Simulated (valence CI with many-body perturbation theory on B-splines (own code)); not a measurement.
**Fl LXXVI: what each term of the Hamiltonian does**

Computed by valence CI with perturbative core correlation (CI+MBPT): three valence electrons over a frozen Dirac-Fock core [Kr], radial functions for each j: 9 s, 9 p, 10 d, 8 f, 5 g, 3 h, 1 i, with the one-electron correlation potential Σ1, the two-electron term Σ2, the three-electron term Σ3, Breit, model QED; selected CI, second order for the rest (own B-spline code, finite nucleus).

The last digits are not significant, and no measured levels were compared; by estimate large intervals hold to a few tenths of a per cent, small ones and those within an open d or f shell to about a per cent. The list stops below the first excitations out of the core. Only levels of the ground parity were solved; by the run's estimate the other parity begins above the list, which can be wrong where configurations are misplaced. The start configuration was taken from a lighter ion of the sequence.

Each rung adds one term. CI alone is the Dirac-Coulomb CI over the frozen core; QED comes last and gives the full result, which names the levels. Energies are above (4d3/2^3) J=3/2 on the same rung, in eV.

Levels are named by their leading jj configuration (3d3/2^4 stands for four electrons in 3d with j = 3/2), which in mixed levels can hold well under half, so a name can repeat and another be missing. Letters in brackets count levels of one name in rising energy.

| Level | CI alone | + Σ1 | + Σ2 | + Σ3 | + Breit | Full |
| --- | --- | --- | --- | --- | --- | --- |
| (4d3/2^2 4d5/2) J=5/2 [a] | 170.23 | 170.56 | 170.81 | 170.82 | 168.26 | 168.61 |
| (4d3/2^2 4d5/2) J=3/2 | 173.85 | 174.19 | 174.37 | 174.42 | 172.01 | 172.36 |
| (4d3/2^2 4d5/2) J=9/2 | 178.48 | 178.82 | 178.69 | 178.69 | 175.42 | 175.76 |
| (4d3/2^2 4d5/2) J=7/2 | 178.85 | 179.19 | 179.16 | 179.12 | 176.10 | 176.45 |
| (4d3/2^2 4d5/2) J=1/2 | 178.10 | 178.44 | 178.57 | 178.62 | 176.12 | 176.46 |
| (4d3/2^2 4d5/2) J=5/2 [b] | 196.24 | 196.58 | 196.41 | 196.35 | 193.91 | 194.25 |

Question: How does the ionisation energy move along the ladder, and which term matters most?

Answer: CI alone 5986.6, + Σ1 5990.0, + Σ2 5992.3, + Σ3 5992.2, + Breit 5985.0, + QED 5985.3 eV. The largest step is Breit, -7.2 eV.

Time and hardware: the run behind this took 51 s (wall time) on one thread of Arm Neoverse V1. The host was shared, so the time is rough.
